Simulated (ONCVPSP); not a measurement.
How hard is this Mo ONCV potential?

| Quantity | Value |
| --- | --- |
| Element | Mo |
| Generator | ONCVPSP 4.0.1 |
| Type | optimised norm-conserving Vanderbilt (ONCV) |
| Functional | PBE |
| Relativity | scalar-relativistic |
| Frozen core | [Ar] 3d10 |
| Valence charge | 14 |
| Reference configuration | 4s2 4p6 4d4 (charge +2) |
| Partial waves | 4s: rc 1.55 bohr, ncon 4, nbas 8, qcut 8.7 1/bohr, 2 projectors, debl 0.3 Ha; 4p: rc 1.15 bohr, ncon 4, nbas 9, qcut 6.9 1/bohr, 2 projectors, debl 0.8 Ha; 4d: rc 2.45 bohr, ncon 3, nbas 8, qcut 5.8 1/bohr, 2 projectors, debl 2.6 Ha |
| Local potential | polynomial inside 0.85 bohr (lpopt 5, dvloc0 0 Ha) |
| Core correction | polynomial model core, fcfact 0.65 |

In the s channel the program set the typed energies aside and used -3.041, 0.250 Ha. In the p channel the program set the typed energies aside and used -2.086, 0.250 Ha.

Task: For each optimised wave give the share of its norm inside rc, the residual kinetic energy above qcut (Ha) and the cutoffs (Ha) for errors of 10, 1, 0.1 and 0.01 mHa per electron.

Result:

| wave | norm inside rc | residual KE | 10 mHa | 1 mHa | 0.1 mHa | 0.01 mHa |
| --- | --- | --- | --- | --- | --- | --- |
| 4s | 0.879 | 3.0e-07 | 19.8 | 25.3 | 29.8 | 33.1 |
| s projector 2 | 0.042 | 3.8e-07 | 16.2 | 23.2 | 28.7 | 32.8 |
| 4p | 0.467 | 3.6e-03 | 19.3 | 49.8 | 189.9 | 217.5 |
| p projector 2 | 0.036 | 7.0e-04 | 7.9 | 22.1 | 80.8 | 253.0 |
| 4d | 0.849 | 3.1e-06 | 10.2 | 12.6 | 14.3 | 16.5 |
| d projector 2 | 0.147 | 5.6e-05 | 11.6 | 14.1 | 16.8 | 40.7 |

The occupied waves need 50 Ha and 190 Ha for 1 and 0.1 mHa. Note: no bound ghost flagged; GHOST(+) flagged for s at 8.2 eV, d at 310.4 eV.

Cost: the ONCVPSP run behind this took 5.3 s (wall time) on one thread (processor not recorded).
